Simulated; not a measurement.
Input for the program:
Input:
```yaml
crystal:
  periodic: [false, false, false]
  atoms:
    - {symbol: O, position_ang: [-0.35161916, 1.37581007, 0.16417676]}
    - {symbol: S, position_ang: [-0.15535022, 0.00558506, -0.27045476]}
    - {symbol: O, position_ang: [-1.00118733, -1.03155471, 0.25966493]}
    - {symbol: O, position_ang: [1.41212162, -0.39930609, 0.09887398]}
    - {symbol: H, position_ang: [2.01108235, 0.35104495, 0.14555060]}
basis:
  gaussian:
    orbitals: def2-SVP
magnetization: {spin_polarized: true, initial_magnetization: 1}
correlation: {method: mp2, electrons: outside_noble_gas}
accuracy: high
```

### Question
What is the computed SCF-reference <S^2> (unnamed code with MP2/def2-SVP)?

### Answer
0.781

### Question
What total energy does MP2/def2-SVP give?

### Answer
-622.9454 Eh

### Question
Give the number of basis functions at the level MP2/def2-SVP.

### Answer
65
